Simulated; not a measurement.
Rg I, configuration [Hg] 5f14 6p5 6d10 7s2 (a chosen configuration; the ground configuration is not known). All-electron calculation, scalar-relativistic Kohn-Sham, B86b exchange with PBE correlation, spin-polarised, spherical densities, point nucleus; open shells are filled with parallel spins first (spin-orbit coupling, left out, can overturn this in heavy ions). Program: a radial shooting solver on a logarithmic mesh with Libxc functionals.

Radial electron density D(r) = 4 pi r^2 rho(r):

r (bohr),D(r) (e/bohr),spin D(r)
0.00115,76.70,0.0000216
0.001338,87.64,0.0000483
0.001571,100.0,0.0000955
0.001829,112.5,0.000169
0.002129,125.2,0.000286
0.002498,138.4,0.000482
0.002908,150.2,0.000776
0.003413,161.0,0.00126
0.003973,168.9,0.00196
0.004662,174.1,0.00307
0.005428,175.3,0.00465
0.00637,172.5,0.00706
0.007415,166.5,0.0103
0.008633,158.6,0.0147
0.01013,150.4,0.0209
0.01179,145.8,0.0281
0.01384,147.5,0.0368
0.01611,157.4,0.0452
0.01891,176.3,0.0524
0.02201,199.0,0.0551
0.02583,220.7,0.0512
0.03007,231.7,0.0399
0.03501,228.6,0.0231
0.04108,211.7,0.00710
0.04782,192.4,0.00408
0.05612,183.1,0.0232
0.06534,192.9,0.0598
0.07667,215.9,0.0950
0.08926,230.7,0.0948
0.1047,220.6,0.0481
0.1219,189.9,-0.00335
0.142,162.0,0.00308
0.1666,158.3,0.0938
0.1939,173.4,0.178
0.2276,177.6,0.147
0.2649,151.4,0.0322
0.3109,107.2,0.0183
0.362,77.94,0.198
0.4248,71.56,0.376
0.4945,74.25,0.277
0.5757,69.59,0.0224
0.6756,55.31,0.0228
0.7865,40.54,0.463
0.9229,29.17,1.07
1.074,22.18,1.34
1.261,16.87,1.16
1.468,12.75,0.751
1.723,9.148,0.345
2.005,6.361,0.107
2.334,4.147,0.00161
2.74,2.404,-0.0288
3.189,1.277,-0.0265
3.743,0.5690,-0.0163
4.357,0.2262,-0.00824
5.113,0.07102,-0.00324
5.952,0.01917,-0.00107
6.985,0.003736,-0.000256
8.132,0.0005967,-0.0000496

D(r) has 5 maxima, at r = 0.00530, 0.0313, 0.0914, 0.215, 0.498 bohr, and minima at 0.0124, 0.0561, 0.156, 0.411 bohr, inside which lie 1.78, 10.54, 30.23, 62.74 electrons.

Timing: the calculation behind this took 0.6 s on one thread (processor not recorded).
